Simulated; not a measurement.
Reactions of BrClGeH$_{2}$ (`[Cl][GeH2][Br]`).

Gas-phase electronic energies from the program, PBE0-D4/def2-TZVP geometries. CCSD(T)/CBS is the MP2 limit (def2-TZVPP, def2-QZVPP) plus CCSD(T) − MP2 in def2-TZVPP, frozen cores. This one scheme is used for every species. For Br, Ge outer-core shells are correlated without core-valence functions, which leaves a few kJ/mol of doubt a bond. Scalar relativity is left out up to krypton. Each species was taken in one conformer, which may not be the lowest.

```tsv
reaction	MP2/CBS(def2) (eV)	CCSD(T)/CBS(def2) (eV)
`[Cl][GeH2][Br]` + `N[SiH](Cl)Cl` → `[Cl][GeH2][NH][SiH](Cl)Cl` + HBr	0.57	0.56
`[Cl][GeH2][Br]` + BH₃ → `[BH2][GeH2][Br]` + HCl	0.81	0.73
`[Cl][GeH2][Br]` + HCl → `[Cl][GeH2][Cl]` + HBr	0.10	0.09
`[Cl][GeH2][Br]` + CH₃NH₂ → `C[NH][GeH2][Cl]` + HBr	0.60	0.59
```

Largest T1 diagnostic: 0.010, for `C[NH][GeH2][Cl]`.

Wall-clock times of runs on species here: PBE0-D4/def2-TZVP vibrational analysis (9 runs), 1.5 s to 2.1 min each. They ran on 2 to 4 threads of various AMD EPYC, Arm Neoverse and Intel Xeon processors (where recorded). Some shared hosts; development build.
